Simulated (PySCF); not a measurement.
Ga (SMILES [Ga]), doublet. Base run: B3LYP/3-21G (PySCF).

Input for PySCF:
```python
from pyscf import gto, scf, dft

mol = gto.M(
    atom='''
Ga    0.00000000    0.00000000    0.00000000
''',
    basis='3-21g',
    spin=1,
    verbose=4,
)

mf = dft.UKS(mol)
mf.xc = 'b3lyp'
mf.kernel()
mf.analyze()
```

Each row names what was changed in the base input (with any setting that the change needs).

| change | ΔE vs base (eV) | <S^2> | SCF cycles |
|---|---|---|---|
| base | 0.00 | 0.750 | 6 |
| charge = 1; multiplicity = 3 | 11.51 | 2.000 | 6 |
| charge = 0; multiplicity = 6 | 23.89 | 8.750 | 15 |
| charge = 0; multiplicity = 4 | 4.72 | 3.750 | 6 |
| charge = -1; multiplicity = 1 | 0.86 | 0.000 | 6 |
| charge = 1; multiplicity = 3; reference = restricted open-shell | 11.51 | 2.000 | 6 |
| charge = 2; multiplicity = 2 | 25.41 | 0.750 | 5 |
| charge = 0; multiplicity = 4; reference = restricted open-shell | 4.72 | 3.750 | 6 |
| reference = restricted open-shell | 0.00 | 0.750 | 6 |
| charge = 1; multiplicity = 1 | 5.73 | 0.000 | 5 |

Open shells are given as the SCF converged; they aren't shown to be the lowest states, and a large step between rows can be another state.

All states are at the same geometry, so the differences are vertical. Another spin state of an ion may lie lower. Anions depend strongly on diffuse functions, and one that lies above the neutral species isn't bound at this level. A row whose <S^2> is well above S(S+1) is a mixture of spin states.
